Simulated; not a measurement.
A set of 12 reactions (ligand exchange), with CCSD(T)/CBS values in kJ/mol:

```csv
reaction,ΔE
`OB[SiH3]` + `C[SeH]` → `C[Se]B[SiH3]` + H₂O,20.0
`FBN[CH2][SnH3]` + `OCS` → `FBOCS` + `N[CH2][SnH3]`,-11.9
`F[B](F)[SnH3]` + `N[SiH](O)F` → `N[SiH](F)[O][SnH3]` + `FBF`,-57.4
`F[SiH]([AlH2])[AlH][Cl]` + H–F → `F[SiH](F)[AlH2]` + `[AlH2][Cl]`,-118.9
`[CH3][Al]([Cl])[BH]O` + H₂S → `[CH3][Al]([Cl])[BH]S` + H₂O,22.0
`COB(C)S` + H₂S → `CB(S)S` + CH₃OH,56.3
`C[CH2][Al]([OH])[OH]` + H₂S → `C[CH2][Al]([OH])[SH]` + H₂O,19.0
`B[SiH2]F` + `CO[SiH](O)F` → `CO[SiH](F)O[SiH2]F` + BH₃,-149.9
`[NH]=[Nb]([OH])([OH])[F]` + NH₃ → `[NH]=[Nb]([NH2])([OH])[F]` + H₂O,43.5
`OB(F)F` + HI → `FB(F)I` + H₂O,79.0
`NBO[SiH3]` + `OCF` → `NBOCF` + `O[SiH3]`,7.5
`[F][In]([O][SiH3])[O][SiH3]` + `O[SiH3]` → `[SiH3][O][In]([O][SiH3])[O][SiH3]` + H–F,1.7
```

Computed with an electronic-structure code on PBE0-D4/def2-TZVP structures; ΔE is electronic, products minus reactants. CCSD(T)/CBS adds triple-zeta CCSD(T) − MP2 to the extrapolated MP2 energy (def2 sets, frozen cores). This one scheme is used for every species. Functionals use def2-TZVPP. Elements past krypton have def2 core potentials. For I, In, Nb, Se, Sn outer-core shells are correlated without core-valence functions, which leaves a few kJ/mol of doubt a bond. Scalar relativity is left out up to krypton. Each species was taken in one conformer, which may not be the lowest. Close contacts that the SMILES don't draw, and that count in the energies: Cl···Al 2.51 Å in `F[SiH]([AlH2])[AlH][Cl]`.

Give the mean, mean absolute and largest difference (level minus CCSD(T)/CBS, kJ/mol) for: PBE-D4, r2SCAN-D4, PBE0-D4, ωB97X-V, ωB97M-V, PBE, r2SCAN, HF/def2-TZVPP, MP2/def2-TZVPP, HF/def2-QZVPP, SCS-MP2/def2-QZVPP, HF/CBS(def2), MP2/CBS(def2), CCSD/CBS(def2). (Best estimate.)

Computed: 
| level | mean | mean absolute | largest |
| --- | --- | --- | --- |
| PBE-D4 | 6.6 | 9.9 | 31.5 |
| r2SCAN-D4 | 4.4 | 4.7 | 13.3 |
| PBE0-D4 | 5.0 | 7.2 | 22.8 |
| ωB97X-V | 4.9 | 6.5 | 16.4 |
| ωB97M-V | 4.8 | 5.7 | 15.4 |
| PBE | 8.4 | 10.7 | 31.6 |
| r2SCAN | 4.9 | 5.4 | 15.3 |
| HF/def2-TZVPP | 3.1 | 19.5 | -60.2 |
| MP2/def2-TZVPP | -1.8 | 2.2 | -8.1 |
| HF/def2-QZVPP | 2.6 | 20.5 | -63.1 |
| SCS-MP2/def2-QZVPP | -1.5 | 4.9 | -18.7 |
| HF/CBS(def2) | 2.6 | 20.7 | -63.6 |
| MP2/CBS(def2) | -3.8 | 4.0 | -8.2 |
| CCSD/CBS(def2) | 0.7 | 2.7 | -9.3 |

The largest T1 diagnostic in the set is 0.021, for `[NH]=[Nb]([OH])([OH])[F]` (customary mark 0.02).

CCSD(T)/CBS is a level of theory with its own doubt, and the functionals carry their triple-zeta basis error, so these figures describe this set and don't rank the functionals.

Wall-clock times of runs on species here (2 to 16 atoms): PBE-D4/def2-TZVPP single point (40 runs), 0.2 to 9.5 s each on 2 to 4 threads, plus one NVIDIA H100 GPU for 4 of the runs; wB97X-V/def2-TZVPP single point (40 runs), 0.4 to 46 s each on 2 to 4 threads, plus one NVIDIA H100 GPU for 4 of the runs; CCSD(T)/def2-TZVPP single point (40 runs), 0.25 s to 12 min each on 2 to 4 threads, plus one NVIDIA H100 GPU for 9 of the runs; PBE0-D4/def2-TZVP vibrational analysis (34 runs), 0.8 s to 5.4 min each on 2 to 4 threads, plus one NVIDIA H100 GPU for 2 of the runs. They ran on various AMD EPYC, Arm Neoverse and Intel Xeon processors (where recorded). Some hosts and some GPUs were shared, so the times are rough. The program was a development build.
